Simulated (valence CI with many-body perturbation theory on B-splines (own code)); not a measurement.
The numbers below are computed, except where a source is named.
## Md⁸⁶⁺: input, log and results

Level of theory: valence CI with perturbative core correlation (CI+MBPT): five valence electrons over a frozen Dirac-Fock core [Ne], a basis of 11 s, 11 p, 10 d, 8 f, 5 g, 2 h functions for each j, with the one-electron correlation potential Σ1 (screened to all orders), the two-electron term Σ2, the three-electron term Σ3, Breit, model QED; selected single and double excitations, second order for the rest, scaled by the run's own slope (own B-spline code, finite nucleus).

Command, and the settings that its task file holds:

```sh
python run_cv.py task.json out
```

```
atom Md  Z=101  mass_number=258  rms_radius_fm=5.8921
core [Ne]
valence 3s2 3p3
avg = 1
basis = M
breit = 1
cap = 32000
capref = 2000
cscale = 1
de = 0.0
dress = 0
eps = 2e-08
extrap = 1
h = 0.27
hh = 1
l2 = 3
lcore = 6
maxit = 60
n2 = 5
natural = 1
nlev = 150
nno = [5, 5, 5, 4, 2, 1]
nroot = 36
nsp = [6, 6, 5, 4, 3, 1]
pt2 = 1
qed = 1
rpa = 1
s1 = 1
s2 = 1
s3 = 1
screen = 1
tol = 2e-05
whole = 1
```

(1) Roughly how long does this run take on one core of Arm Neoverse V1, and how much memory?

Log. The first blocks belong to the next ion, which gives the ionisation energy. Fields: 2J, parity (1 odd), roots, reference size, generating configurations, candidates as configurations/state functions, variational space P, stored matrix elements, Davidson steps; e2 is the range of second-order energies in hartree. The first line gives the box (bohr), its intervals, the orbitals and the steps of their self-consistent field. Window is the range of levels sought, series limit the energy at which the first omitted orbital would enter, core excitation an estimate of the first excitation out of the core, left out the lowest levels not solved, and shifts from estimates the range by which levels moved from their first estimate, all in cm⁻¹.

```
rmax 2.2 intervals 55 orbitals 83 references ['3s2 3p3', '3s2 3p2 3d', '3s 3p4', '3s2 3p 3d2', '3s 3p3 3d'] scf 3 t 0.9
2J=0 par=0 roots 2 ref 24 generators 6 cand 14044/21833 P 2324/3200 nnz 1.4e+06 it 5
2J=0 par=0 roots 2 ref 24 generators 7 cand 14552/24879 P 4040/5950 nnz 3.4e+06 it 5
   second order: generators 8 cand 12836/22129 e2 -0.00004 -0.00001
reference levels 1202, estimated 489, window 35452857 1/cm; series limit 85271082, core excitation 123686554
2J=3 par=1 roots 29 ref 131 generators 18 cand 47459/459079 P 1449/6393 nnz 4.7e+06 it 7
2J=3 par=1 roots 29 ref 131 generators 29 cand 50092/497672 P 5630/31993 nnz 6.3e+07 it 9
   second order: generators 34 cand 65761/847052 e2 -0.01734 -0.00542
2J=3 par=0 roots 25 ref 146 generators 19 cand 49052/488995 P 1454/6399 nnz 4.6e+06 it 7
2J=3 par=0 roots 25 ref 146 generators 30 cand 50147/497573 P 5875/31996 nnz 6e+07 it 8
   second order: generators 39 cand 65556/824060 e2 -0.02336 -0.00469
2J=5 par=0 roots 21 ref 157 generators 17 cand 48605/583717 P 1357/6484 nnz 5e+06 it 7
2J=5 par=0 roots 21 ref 157 generators 24 cand 51217/624146 P 5483/31994 nnz 6.3e+07 it 9
   second order: generators 33 cand 53253/690832 e2 -0.02252 -0.00694
2J=5 par=1 roots 26 ref 132 generators 15 cand 46975/569964 P 1248/6388 nnz 5.3e+06 it 7
2J=5 par=1 roots 26 ref 132 generators 23 cand 51193/624074 P 4854/31994 nnz 6.8e+07 it 8
   second order: generators 33 cand 65895/974116 e2 -0.01995 -0.00854
2J=1 par=1 roots 18 ref 80 generators 17 cand 45815/272318 P 2098/6399 nnz 3.8e+06 it 7
2J=1 par=1 roots 18 ref 80 generators 27 cand 46197/274474 P 7938/31991 nnz 5.4e+07 it 7
   second order: generators 34 cand 64085/508655 e2 -0.00778 -0.00314
2J=1 par=0 roots 16 ref 92 generators 15 cand 43095/254010 P 2132/6400 nnz 3.6e+06 it 11
2J=1 par=0 roots 16 ref 92 generators 26 cand 44702/268724 P 8332/31989 nnz 5.2e+07 it 9
   second order: generators 33 cand 50079/331665 e2 -0.01187 -0.00279
2J=7 par=0 roots 14 ref 123 generators 12 cand 44963/584406 P 1416/6400 nnz 4.8e+06 it 5
2J=7 par=0 roots 14 ref 123 generators 19 cand 45773/622788 P 5293/31971 nnz 6.4e+07 it 9
   second order: generators 27 cand 50939/701161 e2 -0.01814 -0.00780
2J=7 par=1 roots 19 ref 104 generators 13 cand 46517/599248 P 1332/6396 nnz 5.1e+06 it 8
2J=7 par=1 roots 19 ref 104 generators 21 cand 48842/641173 P 5027/31999 nnz 6.8e+07 it 8
   second order: generators 31 cand 69464/1110405 e2 -0.01421 -0.00758
2J=9 par=0 roots 7 ref 82 generators 9 cand 41155/506130 P 1692/6399 nnz 4.3e+06 it 5
...
2J=11 par=1 roots 3 ref 30 generators 10 cand 37749/440760 P 5070/31970 nnz 9e+07 it 5
   second order: generators 16 cand 48314/691450 e2 -0.00355 -0.00230
2J=11 par=0 roots 1 ref 37 generators 2 cand 19758/302239 P 1187/6391 nnz 4.9e+06 it 4
2J=11 par=0 roots 1 ref 37 generators 3 cand 23455/339329 P 3411/31990 nnz 9.4e+07 it 5
   second order: generators 5 cand 29346/393728 e2 -0.00235 -0.00235
2J=13 par=0 roots 1 ref 15 generators 2 cand 17444/218113 P 2046/6389 nnz 4.5e+06 it 4
2J=13 par=0 roots 1 ref 15 generators 3 cand 20019/242822 P 4854/31964 nnz 9.4e+07 it 5
   second order: generators 4 cand 20941/246156 e2 -0.00126 -0.00126
left out: unestimated 51402271, estimated 37470203, shifts from estimates -121 to 210
operators 1.0
```

The Davidson iterations converged.

No measured spectrum was set against this ion. As an estimate, large intervals hold to a few tenths of a per cent, small ones and those within an open d or f shell to about a per cent. Among the levels kept, up to 3500 cm⁻¹ of a level comes from second order outside the variational space, and about a tenth of that is noise between levels of different J, which matters for small intervals.

| Item | Value |
| --- | --- |
| Valence energy | -2672.063 hartree |
| Ionisation energy | 12685 eV (NIST: 12680 ± 240 eV (theoretical)) |
| Reference configurations for the orbitals | 3s2 3p3, 3s2 3p2 3d, 3s 3p4, 3s2 3p 3d2, 3s 3p3 3d |
| Radial orbitals | 83 |
| Box radius | 2.166 bohr |
| Largest variational space | 31999 |
| Lowest levels | (3s^2 3p1/2^2 3p3/2) J=3/2 0.0, (3s^2 3p1/2^2 3d3/2) J=3/2 344.7, (3s^2 3p1/2^2 3d5/2) J=5/2 706.0, (3s^2 3p1/2 3p3/2^2) J=3/2 1662.4, (3s^2 3p1/2 3p3/2^2) J=5/2 1677.8, (3s^2 3p1/2 3p3/2^2) J=1/2 1701.6, (3s 3p1/2^2 3p3/2^2) J=5/2 1958.0, (3s^2 3p1/2 3p3/2 3d3/2) J=3/2 [a] 1988.4, (3s 3p1/2^2 3p3/2^2) J=1/2 2000.2, (3s^2 3p1/2 3p3/2 3d3/2) J=5/2 [a] 2000.4, (3s^2 3p1/2 3p3/2 3d3/2) J=1/2 [a] 2008.5, (3s^2 3p1/2 3p3/2 3d3/2) J=3/2 [b] 2011.1, (3s^2 3p1/2 3p3/2 3d3/2) J=7/2 2017.0, (3s^2 3p1/2 3p3/2 3d3/2) J=5/2 [b] 2067.1 eV |

Levels are named by their leading jj configuration (3d3/2^4 stands for four electrons in 3d with j = 3/2), which in mixed levels can hold well under half, so a name can repeat and another be missing. Letters in brackets count levels of one name in rising energy.

## Answers

(1) 2.5 min on 1 thread of Arm Neoverse V1, with other jobs on the host, peak memory 1.1 GiB.
